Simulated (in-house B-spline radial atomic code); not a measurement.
Orbital energies and mean radii along the 52-electron series, configuration [Kr] 4d10 4f6. The effective charge is n√(-2ε), a non-relativistic measure. Computed with a radial B-spline atomic code at the basis-set limit: non-relativistic Hartree-Fock, average of the configuration, point nuclei.

For ions that NIST doesn't list, the configuration is carried over from the isoelectronic series.

This level leaves out relativity, spin-orbit splitting included, which matters for heavy ions.

| ion | Z | energy of 4d (Eh) | mean radius of 4d (bohr) | energy of 4p (Eh) | mean radius of 4p (bohr) | energy of 3s (Eh) | mean radius of 3s (bohr) | effective charge of 4d |
| --- | --- | --- | --- | --- | --- | --- | --- | --- |
| No50+ | 102 | -115.75 | 0.28842 | -126.56 | 0.29933 | -298.25 | 0.15121 | 60.861 |
| Lr51+ | 103 | ? | ? | ? | ? | ? | ? | ? |
| Rf52+ | 104 | ? | ? | ? | ? | ? | ? | ? |
| Db53+ | 105 | -127.72 | 0.27682 | -139.01 | 0.288 | -323.09 | 0.14635 | 63.93 |
| Sg54+ | 106 | -131.83 | 0.27317 | -143.29 | 0.28442 | -331.59 | 0.14479 | 64.952 |

Fill in the row of Lr51+.

energy of 4d (Eh): -119.68; mean radius of 4d (bohr): 0.28444; energy of 4p (Eh): -130.65; mean radius of 4p (bohr): 0.29546; energy of 3s (Eh): -306.42; mean radius of 3s (bohr): 0.14955; effective charge of 4d: 61.884.

Fill in the row of Rf52+.

energy of 4d (Eh): -123.67; mean radius of 4d (bohr): 0.28058; energy of 4p (Eh): -134.8; mean radius of 4p (bohr): 0.29168; energy of 3s (Eh): -314.7; mean radius of 3s (bohr): 0.14793; effective charge of 4d: 62.907.

How does the screening of 4d change?

Z less the effective charge goes from 41.14 at Z = 102 to 41.05 at Z = 106.

Timing: 5 timed runs behind this took 0.05 to 0.09 s of wall time each (median 0.09 s), on one thread (processor not recorded).
